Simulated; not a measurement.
Reactions of ClFH4OSi2, SMILES `O[SiH2][SiH](F)Cl`.

Isolated molecules relaxed with PBE0-D4/def2-TZVP; ΔE leaves out vibrations. CCSD(T)/CBS adds triple-zeta CCSD(T) − MP2 to the extrapolated MP2 energy (def2 sets, frozen cores). This one scheme is used for every species. def2 core potentials past Kr. For Ge, Sn outer-core shells are correlated without core-valence functions, which leaves a few kJ/mol of doubt a bond. Scalar relativity is left out up to krypton. One conformer a species, not always the lowest. Close contacts that the SMILES don't draw, and that count in the energies: S···B 2.11 Å in `BCS[SiH](F)Cl`.

Order these by ΔE at CCSD(T)/CBS, lowest first. (An estimate is asked.)
A. `O[SiH2][SiH](F)Cl` + `[CH3][GeH3]` → `O[SiH2][CH2][GeH3]` + `F[SiH2]Cl`
B. `O[SiH2][SiH](F)Cl` + `CO[SiH2]N` → `CO[SiH2]N[SiH2]O` + `F[SiH2]Cl`
C. `O[SiH2][SiH](F)Cl` + H–F → `F[SiH](F)Cl` + silanol
D. `O[SiH2][SiH](F)Cl` → `O[Si](F)([SiH3])Cl`
E. `O[SiH2][SiH](F)Cl` + `OC([SiH3])Cl` → `O[SiH2][SiH](Cl)Cl` + `OC(F)[SiH3]`
F. `O[SiH2][SiH](F)Cl` + `BCS` → `BCS[SiH](F)Cl` + silanol
G. `O[SiH2][SiH](F)Cl` + `[CH3][SnH3]` → `[CH3][SnH2][SiH2]O` + `F[SiH2]Cl`

C (-163.3 kJ/mol), F (-106.6 kJ/mol), B (-89.4 kJ/mol), D (-40.7 kJ/mol), G (-32.6 kJ/mol), A (-22.7 kJ/mol), E (+49.2 kJ/mol).

Largest T1 diagnostic: 0.012, for `[CH3][SnH2][SiH2]O`.

Wall times of runs on species here (2 to 15 atoms): PBE0-D4/def2-TZVP relaxation (17 runs), 0.76 to 80 s each on 2 to 4 threads, plus one NVIDIA H100 GPU for 2 of the runs; PBE0-D4/def2-TZVP vibrational analysis (13 runs), 1.2 s to 4.9 min each on 2 to 4 threads. They ran on various AMD EPYC, Arm Neoverse and Intel Xeon processors (where recorded). Some hosts and some GPUs were shared, and the program was a development build.
